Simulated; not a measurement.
Polarisabilities and homonuclear dispersion coefficients (atomic units). All-electron calculation, non-relativistic Kohn-Sham, LB94 model potential, spin-unpolarised, spherical densities, point nucleus. Program: a radial shooting solver on a logarithmic mesh with Libxc functionals. Response by self-consistent Sternheimer equations with the Hartree and adiabatic LDA kernel. For heavy and open-shell atoms this level of theory can miss by tens of per cent. "Uncoupled" leaves out the induced potential. Quadrupole and octupole values are given only where no p, d or f shell is open. The Sternheimer factor gamma scales a distant field gradient at the nucleus by 1 - gamma.

| species | configuration | alpha1 (bohr^3) | alpha1, uncoupled | alpha2 (bohr^5) | alpha3 (bohr^7) | C6 | C8 | Sternheimer gamma | recommended alpha1 |
|---|---|---|---|---|---|---|---|---|---|
| C3+ | [He] 2s1 | 2.901 | 4.024 | 1.689 | 4.329 | 2.023 | 10.27 | 0.271 | - |
| Mg | [Ne] 3s2 | 60.66 | 102.3 | 658.6 | 11160 | 486.6 | 30720 | -0.228 | 71.2 +/- 0.4 |
| Sc+ | [Ar] 3d1 4s1 | 42.10 | 59.19 | - | - | 245.7 | - | - | - |
| Al2+ | [Ne] 3s1 | 10.52 | 13.33 | 31.07 | 174.7 | 24.81 | 479.7 | -1.81 | - |
| Se+ | [Ar] 3d10 4s2 4p3 | 13.97 | 21.79 | - | - | 84.89 | - | - | - |
| Ni+ | [Ar] 3d9 | 6.373 | 8.486 | - | - | 21.47 | - | - | - |

Recommended values: Schwerdtfeger and Nagle, table of static dipole polarisabilities (2023 update), measured or computed.

Beside tabulated values, note that spin-unpolarised runs miss the spin-polarisation part of the exchange energy of open shells.

Run times: 6 timed runs behind this needed 0.16 to 2.7 s of wall time each (median 0.3 s), on one thread (processor not recorded).
